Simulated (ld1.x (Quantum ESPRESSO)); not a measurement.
**Pseudopotential generation for silver: PAW, BLYP, scalar-relativistic.**

Input for ld1.x (Quantum ESPRESSO) 7.5:

```
&input
   title='Ag', zed=47., rel=1, dft='BLYP', iswitch=3,
   config='[Kr] 4d10 5s0 5p1',
   nld=3, rlderiv=1.50, eminld=-9.0, emaxld=5.0, deld=0.04
 /
 &inputp
   pseudotype=3, lpaw=.true., tm=.true., lloc=-1, rcloc=1.10,
   nlcc=.true., rcore=1.00,
   which_augfun='PSQ', rmatch_augfun_nc=.true.,
   file_pseudopw='Ag.UPF', file_wfcaegen='ae.wfc', file_wfcncgen='nc.wfc', file_beta='beta', file_chi='chi', file_wfcusgen='us.wfc'
 /
6
4S  1  0   2.00   0.00  1.20  1.25  0.0
5S  2  0   0.00   0.00  1.20  1.25  0.0
4P  2  1   6.00   0.00  1.35  1.35  0.0
5P  3  1   1.00   0.00  1.35  1.35  0.0
4D  3  2  10.00   0.00  1.10  1.15  0.0
4D  3  2   0.00  -0.15  1.10  1.15  0.0
 &test
   configts(1)='4s2 4p6 4d10 5s0 5p1'
 /
```

Command:

```bash
ld1.x < Ag.in > Ag.out
```

Resulting log (shortened: banner, matrices, multipoles, cross overlaps and the repeated all-electron block are left out):

```
[... start of the log left out ...]
     s(2P/2P) =  1.000000  <r> =   0.1177  <r2> =    0.0169  r(max) =   0.0907
     s(3S/3S) =  1.000000  <r> =   0.3687  <r2> =    0.1555  r(max) =   0.3328
     s(3P/3P) =  1.000000  <r> =   0.3677  <r2> =    0.1570  r(max) =   0.3246
     s(4S/4S) =  1.000000  <r> =   0.9115  <r2> =    0.9423  r(max) =   0.8186
     s(4P/4P) =  1.000000  <r> =   1.0005  <r2> =    1.1491  r(max) =   0.8714
     s(3D/3D) =  1.000000  <r> =   0.3458  <r2> =    0.1425  r(max) =   0.2725
     s(4D/4D) =  1.000000  <r> =   1.4061  <r2> =    2.4501  r(max) =   1.0381
     s(5S/5S) =  1.000000  <r> =   3.0323  <r2> =   10.6616  r(max) =   2.4592
     s(5P/5P) =  1.000000  <r> =   4.6869  <r2> =   26.3725  r(max) =   3.4898

     ------------------------ End of All-electron run ------------------------

     --------------------- Generating PAW atomic setup --------------------

      Generating local potential from pseudized AE potential:
      Matching radius rcloc =   1.1000

      Local pseudo, rcloc= 1.105 Estimated cut-off energy=    20.65 Ry

      Computing core charge for nlcc:

       r > 1.01 : true rho core
       r < 1.01 : rho core = a sin(br)/r    a=   0.71  b=   2.84

      Integrated core pseudo-charge :   0.28
      Wfc-us  4S rcutus= 1.252  Estimated cut-off energy=    33.56 Ry
      Wfc-us  5S rcutus= 1.252  Estimated cut-off energy=    62.20 Ry
      Wfc-us  4D rcutus= 1.162  Estimated cut-off energy=    83.24 Ry
      Wfc-us  4D rcutus= 1.162  Estimated cut-off energy=    84.38 Ry

 %%%%%%%%%%%%%%%%%%%%%%%%%%%%%%%%%%%%%%%%%%%%%%%%%%%%%%%%%%%%%%%%%%%%%%%%%%%%%%
     Error in routine invmat (3):
     error in DGETRF
 %%%%%%%%%%%%%%%%%%%%%%%%%%%%%%%%%%%%%%%%%%%%%%%%%%%%%%%%%%%%%%%%%%%%%%%%%%%%%%

     stopping ...
```

The run stopped because a PAW channel has rcut = rcutus, so it is not pseudised and its block of the matrix B = ⟨φ|χ⟩ is zero.

The run took about 0.11 s on one core of a shared server CPU.
